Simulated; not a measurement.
Start from `CSC(O)[SiH3]` and change one atom or group to get `O[CH]([SiH3])[SnH3]`.

PBE0-D4/def2-TZVP geometries, multiplicity 1. Each molecule was computed in one conformer, which needn't be the lowest.

Elements past krypton have def2 core potentials.

```csv
property,`CSC(O)[SiH3]`
LUMO energy (PBE0/def2-TZVPP) / eV,0.30
size of the dipole moment (PBE/def2-TZVPP) / D,2.06
LUMO energy (B3LYP/def2-TZVPP) / eV,0.05
HOMO–LUMO gap (PBE/def2-TZVPP) / eV,4.92
HOMO energy (B3LYP/def2-TZVPP) / eV,-6.45
size of the dipole moment (B3LYP/def2-TZVPP) / D,2.08
```

**Question.** What does the change do to each property? (Best estimate.)

**Answer.** The calculation gave: 
```tsv
property	`O[CH]([SiH3])[SnH3]`	shift
LUMO energy (PBE0/def2-TZVPP) / eV	-0.15	-0.45
size of the dipole moment (PBE/def2-TZVPP) / D	1.45	-0.61
LUMO energy (B3LYP/def2-TZVPP) / eV	-0.39	-0.44
HOMO–LUMO gap (PBE/def2-TZVPP) / eV	5.01	0.09
HOMO energy (B3LYP/def2-TZVPP) / eV	-7.00	-0.55
size of the dipole moment (B3LYP/def2-TZVPP) / D	1.48	-0.60
```

With PBE0 the HOMO falls by 0.53 eV and the LUMO falls by 0.45 eV, so the gap widens by about 0.08 eV. PBE moves the HOMO by -0.46 eV and ωB97M-V by -0.48 eV. Dipoles are sizes alone; their direction can turn.

B3LYP here is the variant with VWN-RPA as its local correlation; programs differ in this.

Positive LUMOs are unbound, so they and the gaps depend on the basis.

Wall times of runs on species here (12 to 13 atoms): PBE0-D4/def2-TZVPP single point (2 runs), 3.2 to 4.2 s each; wB97M-V/def2-TZVPP single point (2 runs), 12 to 14 s each; PBE0-D4/def2-TZVP relaxation (2 runs), 36 to 51 s each. They ran on 4 threads of Arm Neoverse V1 or Arm Neoverse V2. The hosts were shared, so the times are rough. The program was a development build.
